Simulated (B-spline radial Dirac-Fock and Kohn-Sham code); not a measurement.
Calculated with a B-spline atomic structure program, using ΔSCF Dirac-Fock with Breit, self-energy and vacuum polarisation, finite nucleus, configuration average. Free neutral atoms up to Cf, the lines Kα1, Kβ1, Lα1, Lβ1, Lβ2, Lγ1, Lℓ and Mα1 where both subshells are closed (so no Lα of most 3d metals and no Mα of most lanthanides); Na, Y were not searched.

Question: Tm Lα1 is computed at 7179.3 eV. Which of the searched lines of other elements lie within 83 eV and could overlap it in an energy-dispersive spectrum?

Answer: Sm Lγ1 at 7173.8 eV (-6); Ta Lℓ at 7165.9 eV (-13); Dy Lβ1 at 7249.5 eV (+70); Gd Lβ2 at 7096.6 eV (-83).

Question: Cf Lβ1 is computed at 20621.8 eV. Which of the searched lines of other elements lie within 164 eV and could overlap it in an energy-dispersive spectrum?

Answer: Tc Kβ1 at 20614.3 eV (-8); Np Lγ1 at 20780.5 eV (+159).

Question: Sr Kβ1 is computed at 15832.3 eV. Which of the searched lines of other elements lie within 135 eV and could overlap it in an energy-dispersive spectrum?

Answer: Zr Kα1 at 15773.4 eV (-59); Po Lγ1 at 15738.6 eV (-94); Ac Lβ1 at 15710.4 eV (-122).
